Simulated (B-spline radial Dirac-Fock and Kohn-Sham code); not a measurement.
What relativity does to the binding energies of Fr⁶¹⁺

System: francium as Fr⁶¹⁺ in the configuration [Ar] 3d8.

Both columns are ΔSCF binding energies of the configuration average from a radial B-spline solver: non-relativistic Hartree-Fock with a point nucleus, and Dirac-Fock with a finite nucleus and the Coulomb interaction alone, averaged over the two j levels with weights 2j+1.

```
shell  Hartree-Fock (eV)  Dirac-Fock (eV)  shift (eV)  shift (%)
   1s            93916.7         105805.8   +11889.16     +12.66
   2s            19359.6          22683.5    +3323.94     +17.17
   2p            18822.5          20014.9    +1192.43      +6.34
   3s             7375.4           8319.7     +944.29     +12.80
   3p             7129.3           7532.4     +403.14      +5.65
   3d             6711.9           6752.2      +40.27      +0.60
```

Relativity binds 1s, 2s, 2p, 3s, 3p, 3d more strongly, among those listed most of all 2s in relative terms.

Values without a named source are computed, but for edge energies of neutral atoms, which are taken from tables.
